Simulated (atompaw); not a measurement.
## Varying the PAW (atompaw) potential for neptunium (Np)

Base potential:

- Element: neptunium
- Generator: atompaw 4.2.0.5
- Type: PAW
- Functional: PBE
- Relativity: scalar-relativistic
- Frozen core: [Rn]
- Valence charge: 7
- Reference configuration: 5f4 6d1 7s2 7p0
- Partial waves: 7s (bound): rc 3.00 bohr; 7s channel at 0.3 Ry: rc 3.00 bohr; 7p (bound, empty): rc 3.00 bohr; 7p channel at 0.5 Ry: rc 3.00 bohr; 6d (bound): rc 3.00 bohr; 6d channel at 0.35 Ry: rc 3.00 bohr; 5f (bound): rc 3.00 bohr; 5f channel at 2.5 Ry: rc 1.40 bohr
- Local potential: bessel scheme, radius 2.10 bohr
- Core correction: smooth core density matched at 2.10 bohr
- Augmentation charge: gaussian compensation charge, radius 2.50 bohr; PAW radius 3.00 bohr; waves and projectors: custom polynom vanderbiltortho

All-electron outer shells of the reference configuration (PBE, scalar-relativistic, ld1.x):

| shell | level (eV) | outermost node (bohr) | outermost maximum (bohr) |
| --- | --- | --- | --- |
| 6s | -49.96 | 0.76 | 1.32 |
| 6p | -23.99 | 0.87 | 1.58 |
| 7s | -4.30 | 1.71 | 3.42 |
| 5f | -4.27 | 0.43 | 1.02 |
| 6d | -2.26 | 1.05 | 2.35 |
| 7p | -1.14 | 2.17 | 4.92 |

Cutoffs, loose and tight: the cutoffs (Ry, on a coarse ladder) from which the occupation-weighted sum of valence levels, in a spherical-Bessel basis at the reference potential, stays within 10 and 1 mRy of its value at 400 Ry. They see the waves, projectors and local potential, not the compensation charge or the core. A dash means not determined.

A true bound ghost makes a file unfit for plane-wave use even where its test errors are small: the radial tests pick states by their node count and pass the ghost by.

```tsv
change	outcome	cutoff, loose	cutoff, tight	bound ghosts
base	generated	12 Ry	25 Ry	s, p
all radii scaled by about 1.09 (s 3.28, p 3.28, d 3.28, f 3.28 bohr); local potential bessel scheme, radius 2.30 bohr; augmentation gaussian compensation charge, radius 2.74 bohr; PAW radius 3.28 bohr; waves and projectors: custom polynom vanderbiltortho; core correction smooth core density matched at 2.30 bohr	generated	10 Ry	18 Ry	s, p
all radii scaled by about 1.19 (s 3.56, p 3.56, d 3.56, f 3.56 bohr); local potential bessel scheme, radius 2.48 bohr; augmentation gaussian compensation charge, radius 2.96 bohr; PAW radius 3.56 bohr; waves and projectors: custom polynom vanderbiltortho; core correction smooth core density matched at 2.48 bohr	generated	8 Ry	15 Ry	s, p
```

(1) What comes out with this change to the base: all radii scaled by about 1.26 (s 3.78, p 3.78, d 3.78, f 3.78 bohr); local potential bessel scheme, radius 2.64 bohr; augmentation gaussian compensation charge, radius 3.14 bohr; PAW radius 3.78 bohr; waves and projectors: custom polynom vanderbiltortho; core correction smooth core density matched at 2.64 bohr?

(2) What comes out with this change to the base: all radii scaled by about 0.78 (s 2.34, p 2.34, d 2.34, f 2.34 bohr); local potential bessel scheme, radius 1.64 bohr; augmentation gaussian compensation charge, radius 1.96 bohr; PAW radius 2.34 bohr; waves and projectors: custom polynom vanderbiltortho; core correction smooth core density matched at 1.64 bohr?

(3) What comes out with this change to the base: all radii scaled by about 0.87 (s 2.60, p 2.60, d 2.60, f 2.60 bohr); local potential bessel scheme, radius 1.82 bohr; augmentation gaussian compensation charge, radius 2.18 bohr; PAW radius 2.60 bohr; waves and projectors: custom polynom vanderbiltortho; core correction smooth core density matched at 1.82 bohr?

Answers

(1) outcome: generated; cutoff, loose: 8 Ry; cutoff, tight: 12 Ry; bound ghosts: s, p.

(2) outcome: generated; cutoff, loose: 25 Ry; cutoff, tight: 40 Ry; bound ghosts: s, p.

(3) outcome: generated; cutoff, loose: 18 Ry; cutoff, tight: 30 Ry; bound ghosts: s, p.

Reading the sweep of the scale of all radii (base = 1) (base included, trends over the rows without a ghost): Bound ghosts are found at 0.78, 0.87, 1, 1.09, 1.19, 1.26. Every judged row has one, so this setting neither creates nor removes them.

Run times: 6 timed runs behind this took 15 to 16 s of wall time each (median 16 s), on one thread (processor not recorded).
